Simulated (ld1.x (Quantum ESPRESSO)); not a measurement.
## u(r) = r·R(r): atom against pseudo-atom (protactinium (Pa))

Columns: radius, all-electron u(r) and pseudo u(r) of the 6d shell (level -3.16 eV) of protactinium in the configuration [Xe] 4f14 5d10 5f2 6s2 6p6 6d1.5 7s1.5 7p0; PBE, non-relativistic, PAW scheme, ld1.x (Quantum ESPRESSO) 7.5.

```csv
r (bohr),all-electron,pseudo
0.165,-0.0121,-0.0015
0.330,-0.1497,-0.0115
0.495,0.1184,-0.0367
0.660,0.2775,-0.0809
0.825,0.2464,-0.1437
0.990,0.1063,-0.2213
1.155,-0.0661,-0.3069
1.320,-0.2286,-0.3925
1.485,-0.3638,-0.4702
1.650,-0.4672,-0.5340
1.815,-0.5402,-0.5805
1.980,-0.5871,-0.6096
2.145,-0.6129,-0.6235
2.310,-0.6223,-0.6258
2.475,-0.6195,-0.6199
2.640,-0.6080,-0.6080
2.805,-0.5904,-0.5904
2.970,-0.5688,-0.5688
3.135,-0.5447,-0.5447
3.300,-0.5194,-0.5194
3.465,-0.4935,-0.4935
3.630,-0.4676,-0.4676
3.795,-0.4422,-0.4422
3.960,-0.4174,-0.4174
4.125,-0.3934,-0.3934
4.290,-0.3703,-0.3703
```

(1) How many radial nodes do the two functions have?

(2) At about which radius was the pseudo-wave matched?

(3) Where does each function peak?

(4) Is the pseudo-wave norm-conserving?

Answers

(1) The all-electron 6d function has n − l − 1 = 3 (the table is too coarse to show those close to the nucleus); the pseudo-wave has 0, since the states of the same l below it are removed with the core.

(2) 2.60 bohr, where the columns begin to agree (steps of 0.17 bohr).

(3) Outermost all-electron maximum near 2.31 bohr, pseudo maximum near 2.31 bohr (to the table’s step).

(4) No, it belongs to a PAW set: the norm inside the radius is not constrained, and the difference is carried by the augmentation charge.

Timing: the run behind this took 1.6 s (wall time) on one thread (processor not recorded).
